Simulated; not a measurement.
**Molecular dynamics of C2H10AlBOSi**

Input file:

```yaml
crystal:
  periodic: [false, false, false]
  atoms:
    - { symbol: C, position_ang: [-0.93187, -2.048705, -0.454458] }
    - { symbol: B, position_ang: [-0.123431, -1.207691, 0.60257] }
    - { symbol: C, position_ang: [0.159755, 0.318414, 0.428996] }
    - { symbol: Si, position_ang: [2.042908, 0.343559, -0.039801] }
    - { symbol: O, position_ang: [-0.608805, 0.991498, -0.628995] }
    - { symbol: Al, position_ang: [-1.49192, 2.367019, -0.173736] }
    - { symbol: H, position_ang: [-1.307443, -1.441822, -1.289925] }
    - { symbol: H, position_ang: [-1.791439, -2.537338, 0.035365] }
    - { symbol: H, position_ang: [-0.315408, -2.866303, -0.863753] }
    - { symbol: H, position_ang: [0.347976, -1.749273, 1.535162] }
    - { symbol: H, position_ang: [0.129812, 0.846246, 1.411143] }
    - { symbol: H, position_ang: [2.336072, -0.558252, -1.128835] }
    - { symbol: H, position_ang: [2.372447, 1.690033, -0.449724] }
    - { symbol: H, position_ang: [2.853453, -0.011875, 1.102246] }
    - { symbol: H, position_ang: [-2.277158, 2.987493, -1.284916] }
    - { symbol: H, position_ang: [-1.417849, 2.854296, 1.243063] }
magnetization:
  spin_polarized: true
basis:
  gaussian: { orbitals: STO-3G }
hamiltonian:
  xc: b3lyp
md:
  timestep: 4.0
  n_steps: 40
  ensemble: nvt_nose_hoover
  temperature: 50.0
  initial_velocities: maxwell_boltzmann
  seed: 278888
  nose_hoover: { tau: 300.0, chain_length: 3 }
```

Launched with:

```bash
$ dft run input.yaml --threads 1 --pin off --max-ram 2048MiB --backend cpu --events-out ev --progress --plain --runs-dir out
```

It starts from a relaxed structure.

Output, in part (warnings, step lines):

```
md step     0: t =     0.00 fs  T =    50.0 K  F+E_penalty+E_count = -19202.91375149 eV  E_kin = 0.090482 eV  conserved = -19202.82326949 eV  (24 SCF iters)
md step     1: t =     4.00 fs  T =    49.3 K  F+E_penalty+E_count = -19202.81110606 eV  E_kin = 0.089303 eV  conserved = -19202.72180305 eV  (27 SCF iters)
md step     2: t =     8.00 fs  T =   249.5 K  F+E_penalty+E_count = -19202.23231823 eV  E_kin = 0.451551 eV  conserved = -19201.78068884 eV  (27 SCF iters)
md step     3: t =    12.00 fs  T =  1092.6 K  F+E_penalty+E_count = -19196.66384164 eV  E_kin = 1.977165 eV  conserved = -19194.68312308 eV  (35 SCF iters)
md step     4: t =    16.00 fs  T = 21062.4 K  F+E_penalty+E_count = -19187.87578169 eV  E_kin = 38.115394 eV  conserved = -19148.84612087 eV  (100 SCF iters)
md step     5: t =    20.00 fs  T = 481575.0 K  F+E_penalty+E_count = -19142.69601707 eV  E_kin = 871.477414 eV  conserved = -17674.01582848 eV  (59 SCF iters)
md step     6: t =    24.00 fs  T = 689894.4 K  F+E_penalty+E_count = -19177.37323098 eV  E_kin = 1248.460511 eV  conserved = -14929.82992031 eV  (77 SCF iters)
md step     7: t =    28.00 fs  T = 139975.0 K  F+E_penalty+E_count = -19174.76187575 eV  E_kin = 253.304379 eV  conserved = -14930.82446594 eV  (103 SCF iters)
md step     8: t =    32.00 fs  T = 45001.2 K  F+E_penalty+E_count = -19175.61604207 eV  E_kin = 81.435943 eV  conserved = -14931.23924116 eV  (950 SCF iters)
md step     9: t =    36.00 fs  T = 19838.1 K  F+E_penalty+E_count = -19174.00027358 eV  E_kin = 35.899769 eV  conserved = -14926.32586219 eV  (226 SCF iters)
md step    10: t =    40.00 fs  T = 14559.5 K  F+E_penalty+E_count = -19173.08231995 eV  E_kin = 26.347453 eV  conserved = -14912.46943471 eV  (475 SCF iters)
md step    11: t =    44.00 fs  T =  8228.7 K  F+E_penalty+E_count = -19175.43847044 eV  E_kin = 14.890972 eV  conserved = -14913.33951674 eV  (249 SCF iters)
md step    12: t =    48.00 fs  T =  4668.0 K  F+E_penalty+E_count = -19175.61660618 eV  E_kin = 8.447387 eV  conserved = -14913.42267505 eV  (284 SCF iters)
md step    13: t =    52.00 fs  T =  2444.1 K  F+E_penalty+E_count = -19174.75540987 eV  E_kin = 4.422922 eV  conserved = -14913.35691116 eV  (354 SCF iters)
md step    14: t =    56.00 fs  T =  1250.1 K  F+E_penalty+E_count = -19173.97276903 eV  E_kin = 2.262301 eV  conserved = -14913.21745388 eV  (278 SCF iters)
md step    15: t =    60.00 fs  T =  1095.0 K  F+E_penalty+E_count = -19174.52050501 eV  E_kin = 1.981621 eV  conserved = -14913.14552603 eV  (290 SCF iters)
md step    16: t =    64.00 fs  T =  1386.3 K  F+E_penalty+E_count = -19176.21322733 eV  E_kin = 2.508630 eV  conserved = -14913.41435625 eV  (324 SCF iters)
Error: SIGTERM received: run cancelled behind 751 evaluations of the mean field
```

The calculation hadn't finished when its time ran out. The conserved energy changed by up to 270000 meV per atom, so the integration failed: the time step of 4 fs is too long for the fastest motions that this run met, and the later frames carry no physical meaning.

Parted: C1–B2 1.57 → 5.14 Å, C1–H7 1.10 → 19.00 Å, C1–H8 1.10 → 66.92 Å, C1–H9 1.10 → 9.79 Å, C3–H11 1.12 → 6.50 Å. It ends as C + CH6AlBOSi + H + H + H + H. Pairs count as bonded within 1.25 times the sum of covalent radii (0.12 Å more for H–H).

Last frame:

```xyz
16
Properties=species:S:1:pos:R:3
C 1.040 -1.067 5.436
B -0.137 -1.318 0.442
C 0.184 0.077 0.101
Si 2.050 0.382 -0.035
O -0.615 0.976 -0.636
Al -1.450 2.370 -0.149
H -6.081 3.024 -11.698
H -23.195 -14.786 -55.409
H 2.053 -6.156 -2.862
H -0.608 -1.820 -0.558
H -0.172 3.056 5.873
H 2.686 -0.388 -1.089
H 2.247 1.838 -0.355
H 2.669 0.104 1.167
H -2.179 3.021 -1.269
H -1.343 2.777 1.276
```

Run time: 8.7 min on 1 thread of Arm Neoverse V2 (shared host), peak memory 0.24 GiB.
